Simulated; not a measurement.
The numbers below are computed, except where a source is named.
Pu9+, configuration [Hg] 5f3 6p2.

Code: a radial shooting solver on a logarithmic mesh with Libxc functionals. Model: Dirac Kohn-Sham, LB94 model potential, spin-unpolarised, spherical densities, finite nucleus; open shells fill j = l - 1/2 first; Fermi nuclear charge, rms radius 5.8948 fm.

Energy parts (Ry):
kinetic: 73572.7894
electron-nucleus: -153177.7568
Hartree: 21292.3260
(The LB94 potential has no energy functional, so no total or exchange-correlation energy is given.)

Orbitals (lengths in bohr, moments of r in powers of bohr):
\begin{tabular}{lrrrrr}
orbital & occ. & eigenvalue (Ry) & <r^2> & <r^4> & small-component weight \\ \hline
1s1/2 & 2 & -8994.276 & 0.0002459 & 1.740e-07 & 1.34e-01 \\
2s1/2 & 2 & -1703.393 & 0.003606 & 0.00002331 & 3.17e-02 \\
2p1/2 & 2 & -1647.374 & 0.002465 & 0.00001318 & 3.20e-02 \\
2p3/2 & 4 & -1331.953 & 0.003626 & 0.00002586 & 2.68e-02 \\
3s1/2 & 2 & -441.0183 & 0.02333 & 0.0008274 & 1.09e-02 \\
3p1/2 & 2 & -414.7582 & 0.02087 & 0.0006963 & 1.09e-02 \\
3p3/2 & 4 & -341.7378 & 0.02694 & 0.001135 & 9.39e-03 \\
3d3/2 & 4 & -299.2969 & 0.02016 & 0.0007145 & 9.29e-03 \\
3d5/2 & 6 & -284.6413 & 0.02177 & 0.0008210 & 8.91e-03 \\
4s1/2 & 2 & -121.2255 & 0.1081 & 0.01671 & 3.98e-03 \\
4p1/2 & 2 & -109.2047 & 0.1073 & 0.01685 & 3.90e-03 \\
4p3/2 & 4 & -90.06167 & 0.1342 & 0.02615 & 3.30e-03 \\
4d3/2 & 4 & -70.65299 & 0.1327 & 0.02703 & 3.10e-03 \\
4d5/2 & 6 & -67.14626 & 0.1411 & 0.03046 & 2.96e-03 \\
4f5/2 & 6 & -41.64990 & 0.1324 & 0.03091 & 2.63e-03 \\
4f7/2 & 8 & -40.71142 & 0.1365 & 0.03275 & 2.57e-03 \\
5s1/2 & 2 & -34.77270 & 0.4526 & 0.2867 & 1.34e-03 \\
5p1/2 & 2 & -29.98184 & 0.4873 & 0.3379 & 1.25e-03 \\
5p3/2 & 4 & -25.19331 & 0.6102 & 0.5283 & 1.03e-03 \\
5d3/2 & 4 & -18.08086 & 0.7494 & 0.8302 & 8.40e-04 \\
5d5/2 & 6 & -17.35682 & 0.7973 & 0.9387 & 7.93e-04 \\
5f5/2 & 3 & -9.60004 & 1.361 & 2.992 & 4.73e-04 \\
5f7/2 & 0 & -9.48636 & 1.400 & 3.155 & 4.60e-04 \\
6s1/2 & 2 & -12.77443 & 1.882 & 4.844 & 3.96e-04 \\
6p1/2 & 2 & -11.15672 & 2.164 & 6.441 & 3.50e-04 \\
6p3/2 & 0 & -10.04070 & 2.630 & 9.431 & 2.96e-04 \\
\end{tabular}

The highest occupied level is 5f5/2 at -130.62 eV. The configuration is held as typed, so some empty levels lie below it. For comparison, the ionisation energy in NIST's Atomic Spectra Database is 139 eV (theoretical). In exact Kohn-Sham theory the highest level is minus the ionisation energy; the functional's error, spin-orbit coupling or QED terms that a run lacks, the filling of open shells and the uncertainty of a tabulated value can all part the two. The electron density at the nucleus is 7.254e+06 e/bohr^3. The density falls to 0.001 e/bohr^3 at r = 2.70 bohr.

Beside tabulated values, note that spin-unpolarised runs miss the spin-polarisation part of the exchange energy of open shells.

Time and hardware: the calculation behind this took 0.2 s (wall time) on one thread (processor not recorded).
